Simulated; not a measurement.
Reactions of C₂H₉AlSi, SMILES `CC[SiH2][AlH2]`.

Isolated molecules relaxed with PBE0-D4/def2-TZVP; ΔE leaves out vibrations. CCSD(T)/CBS is the MP2 limit (def2-TZVPP, def2-QZVPP) plus CCSD(T) − MP2 in def2-TZVPP, frozen cores. This one scheme is used for every species. For Br, Ga, Ge outer-core shells are correlated without core-valence functions, which leaves a few kJ/mol of doubt a bond. Scalar relativity is left out up to krypton. Each species was taken in one conformer, which may not be the lowest.

```tsv
reaction	CCSD/CBS(def2) (kJ/mol)	HF/CBS(def2) (kJ/mol)	MP2/CBS(def2) (kJ/mol)	CCSD(T)/CBS(def2) (kJ/mol)
`CC[SiH2][AlH2]` + `CSS` → `CCSSC` + `[AlH2][SiH3]`	18	19	13	16
`CC[SiH2][AlH2]` + `C[NH][ZnH]` → `[AlH2][SiH2][ZnH]` + `CCNC`	20	12	31	21
`CC[SiH2][AlH2]` + `NC[SiH](Cl)Cl` → `NC[SiH2][AlH2]` + `CC[SiH](Cl)Cl`	-3	-7	-2	-2
`CC[SiH2][AlH2]` + `CO[SiH](O)Br` → `O[SiH](Br)[O][AlH2]` + `CC[SiH2]C`	-268	-275	-282	-266
`CC[SiH2][AlH2]` + NH₃ → `CC[SiH2]N` + `[AlH3]`	-46	-65	-52	-44
`CC[SiH2][AlH2]` + `CN[SiH2][GaH2]` → `[AlH2][SiH2][SiH2][GaH2]` + `CCNC`	61	70	66	58
`CC[SiH2][AlH2]` + `CN[SiH2]N` → `CC[SiH2]N` + `CN[SiH2][AlH2]`	27	25	28	27
`CC[SiH2][AlH2]` + `[CH3][GeH2][GeH3]` → `[AlH2][SiH2][GeH3]` + `C[CH2][GeH2][CH3]`	8	13	7	7
`CC[SiH2][AlH2]` + `O[SiH2]O` → `O[SiH2][O][AlH2]` + `CC[SiH3]`	-168	-191	-174	-165
`CC[SiH2][AlH2]` + `FB(F)O[SiH3]` → `CC[SiH2]O[SiH3]` + `F[B](F)[AlH2]`	46	45	43	47
```

Largest T1 diagnostic: 0.015, for `C[NH][ZnH]`.

Wall times of runs on species here (4 to 15 atoms): PBE0-D4/def2-TZVPP single point (29 runs), 0.35 to 13 s each on 2 to 4 threads, plus one NVIDIA H100 GPU for one of the runs; PBE0-D4/def2-TZVP vibrational analysis (21 runs), 6 s to 3.9 min each on 2 to 4 threads, plus one NVIDIA H100 GPU for one of the runs. They ran on various AMD EPYC, Arm Neoverse and Intel Xeon processors (where recorded). Some hosts and some GPUs were shared, so the times are rough. The program was a development build.
